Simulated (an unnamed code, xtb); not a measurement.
One start, two levels: [W(O)F3]+ (intended: SMILES [O]=[W+]([F])([F])[F]), every atom displaced at random, sigma 0.20 A.

```xyz
5

W     -0.0811    -0.1325    -0.3585
O     -1.1053     0.3692    -1.3636
F      1.2496     1.1026    -0.0832
F      0.9958    -1.6741     0.4641
F     -1.0591     0.3346     1.3411
```
Charge +1, spin multiplicity 1.

With GFN2-xTB (xtb) the first stationary point (minimum) lies 41.9 kcal/mol below the start; the intended bonds are there; point group C3v.

Task: What does B3LYP (VWN5)/def2-TZVP with def2 ECPs, restricted in the unnamed code give from the same start?

Result: The same connectivity: the first stationary point (minimum) lies 88.8 kcal/mol below the start; the intended bonds are there; point group C3v.
Distances (Å): W1–O2 1.663, W1–F3 1.802, W1–F4 1.802, W1–F5 1.802; angles (°): O2–W1–F3 106.4, O2–W1–F4 106.4, O2–W1–F5 106.4, F3–W1–F4 112.4, F3–W1–F5 112.4, F4–W1–F5 112.4. Spin–orbit coupling is left out, which matters for heavy atoms. Bonds are judged by distance (1.2 times the sum of covalent radii, 1.32 for bridging hydrogen, 1.5 where pieces are held stiffly; atoms across a flat four-ring of two O, N, S or halogen bridges, and doubly bridged s-block atoms, are not joined).
